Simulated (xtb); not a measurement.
CH$_{4}$N, charge -1, singlet, geometry from GFN2-xTB; GFN2-xTB (xtb 6.7.1).

Starting point, a job that works:

Here is a job for xtb.
```
$ xtb mol.xyz --gfn 2 --chrg -1 --uhf 0 --json

# file mol.xyz
6

C      0.03918329     0.57726037     0.02256172
N      0.01386466    -0.79320152     0.08399166
H     -0.98685864     1.16240067     0.02218520
H     -0.49443487    -1.14362403    -0.75261679
H      0.57583997     0.97766943     0.90352376
H      0.57330122     1.09240237    -0.89640406
```

It converges to -7.18618 Eh.

Edit:
```diff
-$ xtb mol.xyz --gfn 2 --chrg -1 --uhf 0 --json
+$ xtb mol.xyz --gfn 3 --chrg -1 --uhf 0 --json
```

Question: What does the program do after this edit?

Answer: --gfn 3 names no method. The program accepts it and gives the same energy as the correct input, -7.18618 Eh, so here the slip does no harm.

Edit:
```diff
-$ xtb mol.xyz --gfn 2 --chrg -1 --uhf 0 --json
+$ xtb mol.xyz --gfn 2 --json
+# file .CHRG
+0
+
```

Question: What does the program do after this edit?

Answer: A .CHRG file left from another job sets the charge, as no --chrg was typed. The run ends without an error, but with the wrong result: -6.98667 Eh against -7.18618 Eh for the correct input (125.2 kcal/mol). Signs: gap 11.15 eV in place of 8.35 eV; gradient norm 0.072 Eh/bohr in place of 0.000 Eh/bohr.

Edit:
```diff
-H     -0.98685864     1.16240067     0.02218520
+H    -0.42253558    0.84057351    0.02239229
```

Question: Predict the outcome of the edited job.

Answer: Atom 3 was placed far too close to atom 1. The run ends without an error, but with the wrong result: -6.32958 Eh against -7.18618 Eh for the correct input (537.5 kcal/mol). Signs: gap 8.10 eV in place of 8.35 eV; gradient norm 4.335 Eh/bohr in place of 0.000 Eh/bohr.

Edit:
```diff
 # file mol.xyz
-6
+5
```

Question: What does the program do after this edit?

Answer: The first line of the XYZ file counts one atom too few. The run ends without an error, but with the wrong result: -6.62968 Eh against -7.18618 Eh for the correct input (349.2 kcal/mol). Signs: gap 8.74 eV in place of 8.35 eV; gradient norm 0.032 Eh/bohr in place of 0.000 Eh/bohr.
